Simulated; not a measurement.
PBE against PBE0 for Mo(O)2Cl2. Each level is taken at its own relaxed geometries (where no basis is named, def2-TZVP with def2 ECPs; DFT functionals carry a dispersion term only where D3 is named).

The structure compared is the lowest at PBE0 among those that both levels reach and that pass the checks made (modes over 15 cm⁻¹, clear bonding, no singlet with degenerate open orbitals and, where defined, T1 under 0.022 for singlets or 0.03 for open shells and <S²> within 0.1 of the pure value). Its geometry at PBE0:

```xyz
5

Mo     0.0988    -0.0193     0.0324
O      1.3586    -0.5766    -0.8995
O      0.6935     0.1756     1.5734
Cl    -0.6008     1.9597    -0.7577
Cl    -1.5502    -1.5394     0.0513
```
Charge 0, spin multiplicity 1.

```
quantity                                                PBE  r2SCAN  B3LYP (VWN5)   PBE0  PBE − PBE0
----------------------------------------------------  -----  ------  ------------  -----  ----------
mean Cl–Mo bond of the singlet (Å)                    2.256   2.247         2.262  2.243      +0.013
mean O–Mo bond of the singlet (Å)                     1.690   1.678         1.677  1.663      +0.027
highest mode of the singlet (cm⁻¹)                     1009    1047          1051   1083         -74
harmonic zero-point energy of the singlet (kcal/mol)   5.63    5.82          5.79   5.94       -0.31
```

Singlets are unrestricted at PBE, r2SCAN, B3LYP (VWN5), PBE0. Only some starts were tried; other isomers or loose complexes may lie lower. Multiplicity 3 is left out (borderline bonding at PBE). Multiplicity 5 is left out (unconverged or unlike at the two levels, or too high above the lowest end found). Modes are matched by rank, not by symmetry. 

PBE0 is itself an approximate functional, so these are differences between two approximations. Differences are taken before rounding.
Like structures have the same bonds, angles within 12° and torsions within 30°; open shells and d-metal species must also agree within 0.045 Å and 12 % in the top mode, and such a diatomic may not be both longer by over 0.015 Å and stiffer by over 3 % at one level, to screen out the grossest mismatches of electronic state.
Spin–orbit coupling is left out, which matters for heavy atoms.
Bonds are judged by distance (1.2 times the sum of covalent radii, 1.32 for bridging hydrogen, 1.5 where pieces are held stiffly; atoms across a flat four-ring of two O, N, S or halogen bridges, and doubly bridged s-block atoms, are not joined).
